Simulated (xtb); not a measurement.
Cl3La, triplet, from a rough starting geometry (GFN-xTB shapes and energies of metal compounds can be far from the true ones) (an excited state: the ground state of LaCl3 is a closed-shell singlet).

Here is a job for xtb.
```
$ xtb mol.xyz --gfn 2 --uhf 2 --opt vtight --json

# file mol.xyz
4

La     0.02065506    -0.00157670     0.00179235
Cl    -2.23281226    -1.25586618    -0.30960615
Cl     0.13888532     2.49362500    -0.73193778
Cl     2.04327686    -1.09160147     1.06795026
```

Task: What is the computed dipole moment (GFN2-xTB (xtb 6.7.1))?

Result: 3.86 D

Task: Give the total energy at the end of the optimisation at the level GFN2-xTB.

Result: -14.972074 Ha
